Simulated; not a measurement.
C3H6OSi can be A, `O=C1CC[SiH2]1`, or B, `C=C=C(O)[SiH3]`.

Calculated with an electronic-structure code (gas phase, PBE0-D4/def2-TZVP geometries, no zero-point term in ΔE). CBS: MP2 limit from def2 TZ/QZ plus the TZ coupled-cluster correction, frozen cores. DFT in def2-TZVPP. B3LYP here is the variant with VWN-RPA as its local correlation; programs differ in this. Each species was taken in one conformer, which may not be the lowest.

Task: Which isomer does CCSD(T)/CBS put lower? Give the gap. (Estimate.)

Result: Computed: A, by 100.1 kJ/mol.

Task: Give E(B) − E(A) in kJ/mol with CCSD/def2-TZVPP, PBE0-D4, B2PLYP, ωB97M-V, B3LYP-D4, MP2/def2-TZVPP, B3LYP. (An estimate is asked.)

Result: the program gave: CCSD/def2-TZVPP 101.9, PBE0-D4 112.3, B2PLYP 94.8, ωB97M-V 105.7, B3LYP-D4 88.4, MP2/def2-TZVPP 108.5, B3LYP 85.8. None reverses the order clearly.

Largest T1 diagnostic: 0.015.

From PBE to PBE0 (25 % exact exchange), in def2-TZVPP and without D4, E(B) − E(A) moves by +7.3 kJ/mol. In def2-TZVPP, CCSD(T) changes the Hartree–Fock value by +12.0 kJ/mol (the triples alone add −0.1 kJ/mol) and MP2 changes it by +18.7 kJ/mol.

Wall-clock times of runs on species here (11 atoms): PBE0-D4/def2-TZVPP single point (2 runs), 0.95 to 1.9 s each; PBE0-D4/def2-TZVP vibrational analysis, 2.2 min. They ran on 4 threads of AMD EPYC 9R45 or virtual AMD Turin. The hosts were shared, so the times are rough. The program was a development build.
